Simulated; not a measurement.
Coupled-cluster diagnostics for the cluster Pd3H3⁺.

Geometry of the singlet (PBE-D4/def2-TZVP):

Cartesian coordinates in Å:
```
Pd -0.786 1.375 -1.663
Pd 0.340 -0.908 -1.546
Pd 0.087 0.490 0.554
H 1.124 -0.199 1.776
H -1.165 -0.139 -0.982
H 0.399 -0.619 1.861
```

In the def2 sets Pd takes a core potential; there is no spin–orbit coupling. Correlated methods freeze no core orbitals; core or outer-core shells of Pd are correlated, in sets that lack core-valence functions. In the singlet, H4 and H6 lie 0.84 Å apart (atoms count from 1), so H2 has formed as a molecule. No other spin state of charge 1 was run. Another isomer (singlet) lies 1.15 eV lower at PBE0-D4/def2-TZVP; other spin states weren't run for this one.

(1) Estimate the CCSD(T) correlation energy, the shares of MP2 and (T), T1 and the reference's ⟨S²⟩ for: charge 1, singlet, own geometry in def2-TZVP; and the rough time on 4 threads of Arm Neoverse V2 on a shared host.

Results:

(1) 
```csv
state,basis,correlation (eV),MP2 share (%),(T) share (%),T1,⟨S²⟩ (pure),wall time,remarks
"charge 1, singlet, own geometry",def2-TZVP,-42.202,104.7,4.5,0.037,0.00 (0.00),2.6 min,restricted SCF unstable
```
Customary marks for T1 are 0.02 (closed shells), 0.045 (open shells) and about 0.05 (3d metals). T1 exceeds 0.02 in 1 of 1 rows and 0.045 in 0; the higher it lies, the less the single-reference result can be trusted.
